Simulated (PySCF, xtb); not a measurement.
Al(Cl)3(OH2) (AlCl3H2O), SMILES O.[Cl][Al]([Cl])[Cl] (of its parts, which are bonded in the computed structure), neutral, multiplicity 1.

GFN2-xTB (xtb 6.7.1) at its own geometry gives an orbital gap of 6.74 eV and a dipole moment of 5.61 D.

Geometry: B3LYP-D3(BJ)/def2-SVP. The structure was generated by enumeration; whether it is a known compound was not checked.

Question: What does r2SCAN/def2-TZVP in PySCF give? (Estimate from the structure and the level; the computed values follow.)

Answer: gap 6.60 eV (levels -7.70 and -1.10 eV), dipole 5.05 D.
